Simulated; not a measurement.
Input file for the program: R-CCSD(T)/cc-pVTZ on BFH4O (SMILES BF.O), atoms moved off the minimum.

Input:
```yaml
crystal:
  periodic: [false, false, false]
  atoms:
    - {symbol: B, position_ang: [-0.63150632, 0.33142310, 0.18717110]}
    - {symbol: H, position_ang: [-0.87051723, 0.47339393, 1.40807611]}
    - {symbol: H, position_ang: [-1.48748503, -0.00766614, -0.75373776]}
    - {symbol: F, position_ang: [0.17658365, 1.08085746, -0.37006732]}
    - {symbol: O, position_ang: [0.32732045, -1.25974364, 0.10922665]}
    - {symbol: H, position_ang: [1.19217462, -1.03245847, 0.87768053]}
    - {symbol: H, position_ang: [0.59634176, -1.46938304, -0.65956534]}
basis:
  gaussian:
    orbitals: cc-pVTZ
magnetization: {spin_polarized: false}
correlation: {method: ccsd_t, electrons: outside_noble_gas}
scf: {lower_state_search: off}
output: {forces: true}
```

Output:

```
WARN dft: RAYON_NUM_THREADS=1 ignored (pool sized by the plan → 1); use --threads N
Functional definition: HF
these checks for a lower state are left out or cut short: starts, cluster_reference, orbital_swaps, neighbouring_geometries, increment
integrals: 0.33 GiB planned
853 factors; integrals over basis functions are off by at most 1.0e-3 eV
mean field: 0.27 GiB planned
mean field evaluation 1: about -5476.7524 eV, gradient 3.6e1 eV
mean field evaluation 2: about -5476.7555 eV, gradient 3.6e1 eV
mean field evaluation 4: about -5479.2235 eV, gradient 2.8e0 eV
mean field evaluation 8: about -5479.2553 eV, gradient 9.8e-2 eV
mean field -5479.25530759 eV, -201.3589185813 hartree, gradient 2.2e-6 eV, S^2 0.000000; 0 other end points of the search recorded, 0 dependent functions left out
3 core orbitals not correlated
reference -5479.25530759 eV, -201.3589185813 hartree; 10, 10 occupied and 133, 133 virtual orbitals, 853 factors
too little memory for Intel AMX tiles; the run may be slower
densities: 1.57 GiB planned
second order -17.14612732 eV of doubles, -0.00000000 eV of singles
coupled cluster: 0.95 GiB planned
cycle   1  -17.22114424 eV  change   -7.5e-2 eV  update   7.8e-2
cycle   2  -17.59259375 eV  change   -3.7e-1 eV  update   2.2e-2
cycle   3  -17.67194629 eV  change   -7.9e-2 eV  update   1.1e-2
cycle   4  -17.66104173 eV  change    1.1e-2 eV  update   2.1e-3
cycle   5  -17.66120792 eV  change   -1.7e-4 eV  update   1.0e-3
cycle   6  -17.66193639 eV  change   -7.3e-4 eV  update   3.1e-4
cycle   7  -17.66181804 eV  change    1.2e-4 eV  update   1.4e-4
cycle   8  -17.66176608 eV  change    5.2e-5 eV  update   4.3e-5
cycle   9  -17.66177924 eV  change   -1.3e-5 eV  update   1.7e-5
cycle  10  -17.66177919 eV  change    5.2e-8 eV  update   5.6e-6
perturbative correction -0.53314528 eV, -0.0195927276 hartree
the calculation of the forces begins
Total energy: -5497.45023206 eV, -202.0275697224 hartree
Atom 0 at    -0.631506     0.331423     0.187171 Å, force    -5.426561    -4.084169     0.721108 eV/Å
Atom 1 at    -0.870517     0.473394     1.408076 Å, force     0.203681    -0.442206    -0.958421 eV/Å
Atom 2 at    -1.487485    -0.007666    -0.753738 Å, force     0.334543    -0.032767     1.857835 eV/Å
Atom 3 at     0.176584     1.080857    -0.370067 Å, force     4.926840     4.706019    -2.219937 eV/Å
Atom 4 at     0.327320    -1.259744     0.109227 Å, force    -0.138926     3.407999    13.640322 eV/Å
Atom 5 at     1.192175    -1.032458     0.877681 Å, force    -3.715501    -1.367534    -4.210441 eV/Å
Atom 6 at     0.596342    -1.469383    -0.659565 Å, force     3.815924    -2.187342    -8.830466 eV/Å
Dipole moment:     0.648961    -0.447897     0.073120 e Å
Checks for a lower state left out: starts, cluster_reference, orbital_swaps, neighbouring_geometries, increment
```

Self-consistency was reached.

Cost: about 2.3 core-minutes (a rough figure).
